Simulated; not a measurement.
Harmonic frequencies (cm⁻¹) at PBE0-D4/def2-TZVP from the program: 81, 286, 312, 673, 709, 739, 808, 938, 942, 972, 973, 1017, 1173, 1278, 1410, 2220, 2224, 2265, 2568, 2650, 3589.

**Question.** Which molecule is it?
A. `BNC=C`
B. `B[SiH2]N`
C. `BN[SiH3]`
D. `BN[SiH2]Cl`

**Answer.** C.

Wall times of runs on species here: PBE0-D4/def2-TZVP vibrational analysis (4 runs), 32 to 73 s each. They ran on 2 to 4 threads of various AMD EPYC and Arm Neoverse processors (where recorded). Some shared hosts; development build.
